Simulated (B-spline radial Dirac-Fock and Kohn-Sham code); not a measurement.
**Binding energies of Ge⁴⁺**

System: Ge⁴⁺, 1s2 2s2 2p6 3s2 3p6 3d10, inside a Watson sphere of charge -4 and radius 2 Å (a model of the Madelung potential; inside it an electron's potential energy is raised by 28.8 eV); nuclear rms radius 4.0742 fm (A = 74).

The computed values come from a radial atomic solver: relaxed Dirac-Fock hole states (ΔSCF) with Breit and QED corrections and a finite nucleus. The model has no electron correlation. Energies are counted from the vacuum level.

All terms are in eV, carry their sign (relaxation lowers the binding energy) and add up to the binding energy; ⟨r⟩ is the mean radius of the orbital in the initial state.

| subshell | −ε (Koopmans) | relaxation | Gaunt | retardation | QED | binding energy | ⟨r⟩ (bohr) |
| --- | --- | --- | --- | --- | --- | --- | --- |
| 1s | 11206.8 | -47.10 | -16.15 | 1.07 | -7.28 | 11137.4 | 0.047 |
| 2s | 1474.8 | -22.46 | -1.14 | 0.03 | -0.78 | 1450.5 | 0.209 |
| 2p1/2 | 1308.4 | -24.57 | -2.16 | 0.23 | 0.09 | 1282.0 | 0.181 |
| 2p3/2 | 1276.2 | -24.19 | -1.51 | 0.25 | 0.02 | 1250.7 | 0.185 |
| 3s | 221.4 | -4.66 | -0.12 | 0.00 | -0.12 | 216.5 | 0.623 |
| 3p1/2 | 164.9 | -4.50 | -0.24 | 0.03 | 0.01 | 160.2 | 0.638 |
| 3p3/2 | 160.4 | -4.34 | -0.15 | 0.03 | 0.00 | 155.9 | 0.648 |
| 3d3/2 | 63.99 | -4.06 | -0.02 | 0.00 | 0.01 | 59.92 | 0.708 |
| 3d5/2 | 63.33 | -4.00 | 0.02 | 0.00 | 0.00 | 59.36 | 0.712 |

For the deepest level, K (1s), the Breit terms make up -0.135 % of the binding energy, QED -0.065 % and orbital relaxation -0.423 %.

Spin-orbit splittings: 2p 31.26 eV, 3p 4.30 eV, 3d 0.56 eV.
